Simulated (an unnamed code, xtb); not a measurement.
**C2HAlB−: which of two structures lies lower**

We compare X, a singlet given by its coordinates, with Y, a triplet given by its coordinates. Both are isolated ions in the gas phase, relaxed with B3LYP-D3(BJ)/def2-SVPD.

X (Å):

| atom | x (Å) | y (Å) | z (Å) |
| --- | --- | --- | --- |
| C | -0.0959 | 0.6341 | 0.6429 |
| C | 0.0907 | 0.1909 | 1.8472 |
| Al | 1.8501 | -0.2814 | 0.5314 |
| B | 0.3677 | 0.8113 | -0.7352 |
| H | -0.1335 | 1.3368 | -1.6969 |

Close contacts (Å): C1–C2 1.30, C1–Al3 2.15, C1–B4 1.46, C2–Al3 2.25, Al3–B4 2.24, B4–H5 1.21.

Y (Å):

```xyz
5

C     0.0000    0.0000   -0.1042
C     0.0000    0.0000    1.1939
Al    0.0000    0.0000    3.0817
B     0.0000    0.0000   -1.4943
H     0.0000    0.0000   -2.6771
```

Close contacts (Å): C1–C2 1.30, C1–B4 1.39, C2–Al3 1.89, B4–H5 1.18.

**Question.** Estimate E(Y) − E(X) at the level CCSD(T)/def2-SVPD.

**Answer.** Calculated at CCSD(T)/def2-SVPD: E(Y) − E(X) = +0.430 eV, so structure X lies lower.

The same difference at several levels:

```
                 level                geometry  E(Y) − E(X) (eV)  departure from the last row (eV)  job, with rough time for the two
             HF/STO-3G                GFN2-xTB              −0.244                            −0.674              single point, 0.22 s
   r2SCAN-D4/def2-SVPD                GFN2-xTB              −0.023                            −0.453                 single point, 3 s
B3LYP-D3(BJ)/def2-SVPD  B3LYP-D3(BJ)/def2-SVPD              +0.054                            −0.376                optimisation, 23 s
          HF/def2-SVPD  B3LYP-D3(BJ)/def2-SVPD              −0.174                            −0.604           part of the CCSD(T) run
         MP2/def2-SVPD  B3LYP-D3(BJ)/def2-SVPD              +0.707                            +0.276           part of the CCSD(T) run
     CCSD(T)/def2-SVPD  B3LYP-D3(BJ)/def2-SVPD              +0.430                                                  single point, 12 s
```

HF/STO-3G, r2SCAN-D4/def2-SVPD, HF/def2-SVPD put the two in the other order. The largest departure from CCSD(T)/def2-SVPD is that of HF/STO-3G, 0.674 eV. MP2 in a larger basis moves the difference by +0.134 eV, a step that isn't added because spin contamination makes open-shell MP2 unreliable in this search. The triplet state of Y needn't be its ground state.

With harmonic frequencies from B3LYP-D3(BJ)/def2-SVPD (ideal gas, rigid rotor, one conformer each, 298.15 K, 1 atm): the zero-point term adds −0.010 eV; ΔH is +0.440 and ΔG +0.429 eV.

The T1 diagnostic of structure X is large, so the coupled-cluster value is less sure. Open shells are spin-unrestricted, with notable spin contamination under HF/STO-3G, HF/def2-SVPD, MP2/def2-SVPD, CCSD(T)/def2-SVPD. The correlated steps freeze 8 core orbitals. ΔG holds the spin degeneracy. Programs: unnamed code, xtb 6.7.1; the last row on 1 thread of Intel(R) Xeon(R) 6975P-C (Granite Rapids) on a shared host.
